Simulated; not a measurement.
Values are calculated unless marked as measured or tabulated.
Problem. The mendelevium ion Md9+, configuration [Rn] 5f6. Code: a radial shooting solver on a logarithmic mesh with Libxc functionals. Model: scalar-relativistic Kohn-Sham, r2SCAN, spin-polarised, spherical densities, finite nucleus; open shells are filled with parallel spins first (spin-orbit coupling, left out, can overturn this in heavy ions); meta-GGA in the generalised Kohn-Sham scheme; Fermi nuclear charge, rms radius 5.89 fm (estimated from 0.836 A^(1/3) + 0.57 fm). Some entries of the table are withheld. Estimate them.

| orbital | occ. | eigenvalue (eV) | <1/r> (bohr^-1) |
|---|---|---|---|
| 1s down | 1 | -146526.6 | 146.7 |
| 1s up | 1 | -146526.6 | 146.7 |
| 2s up | 1 | -28603.66 | 34.68 |
| 2s down | 1 | -28603.66 | 34.68 |
| 2p up | 3 | -22912.05 | 27.27 |
| 2p down | 3 | -22912.03 | 27.27 |
| 3s up | 1 | -7571.366 | 12.65 |
| 3s down | 1 | -7569.618 | 12.66 |
| 3p up | 3 | -6020.179 | 10.61 |
| 3p down | 3 | -6018.299 | 10.61 |
| 3d up | 5 | -4861.122 | 9.709 |
| 3d down | 5 | -4859.674 | 9.711 |
| 4s up | 1 | -2158.160 | 5.546 |
| 4s down | 1 | -2157.398 | 5.542 |
| 4p up | 3 | -1651.791 | 4.751 |
| 4p down | 3 | -1651.350 | 4.748 |
| 4d up | 5 | -1207.884 | 4.279 |
| 4d down | 5 | -1207.275 | 4.278 |
| 4f up | 7 | -763.2947 | 3.936 |
| 4f down | 7 | -761.8762 | 3.936 |
| 5s up | 1 | -624.3266 | 2.564 |
| 5s down | 1 | -619.6172 | 2.580 |
| 5p up | 3 | -461.2799 | 2.189 |
| 5p down | 3 | -454.9986 | 2.201 |
| 5d up | 5 | (1) | 1.872 |
| 5d down | 5 | (2) | 1.878 |
| 6s up | 1 | -204.4542 | 1.207 |
| 6s down | 1 | -200.0038 | 1.186 |
| 5f up | 6 | -157.3573 | 1.470 |
| 6p up | 3 | -155.8366 | 1.009 |
| 6p down | 3 | -152.9879 | 0.9911 |
| 5f down | 0 | -150.5833 | 1.459 |

Solution. 
(1) 5d up eigenvalue (eV): -305.5253
(2) 5d down eigenvalue (eV): -298.4415

Time and hardware: the run behind this took 0.38 s on one thread (processor not recorded).
